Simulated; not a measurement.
Results of a calculation; reference values are marked as such.
Cm86+, configuration [Ne] (the NIST ground configuration). Code: a radial shooting solver on a logarithmic mesh with Libxc functionals. Model: scalar-relativistic Kohn-Sham, r2SCAN, spin-polarised, spherical densities, finite nucleus; meta-GGA in the generalised Kohn-Sham scheme; Fermi nuclear charge, rms radius 5.8153 fm.

Unscreened Slater integrals over Kohn-Sham orbitals (cm^-1). They are taken over the spin-up orbitals. Empty in this configuration: 3s.

\begin{tabular}{lr}
integral & value \\ \hline
F0(2p,2p) & 4022600 \\
F2(2p,2p) & 1888700 \\
F0(2p,2s) & 3851300 \\
G1(2p,2s) & 2250000 \\
F0(2p,1s) & 5520400 \\
G1(2p,1s) & 1033900 \\
F0(2p,3s) & 1997900 \\
G1(2p,3s) & 218540 \\
F0(2s,2s) & 3756400 \\
F0(2s,1s) & 5396800 \\
G0(2s,1s) & 595510 \\
F0(2s,3s) & 1978800 \\
G0(2s,3s) & 178590 \\
F0(1s,1s) & 1.6541e+07 \\
F0(1s,3s) & 2365500 \\
G0(1s,3s) & 139890 \\
F0(3s,3s) & 1534700 \\
\end{tabular}

The calculation behind this needed 0.07 s on one thread (processor not recorded).
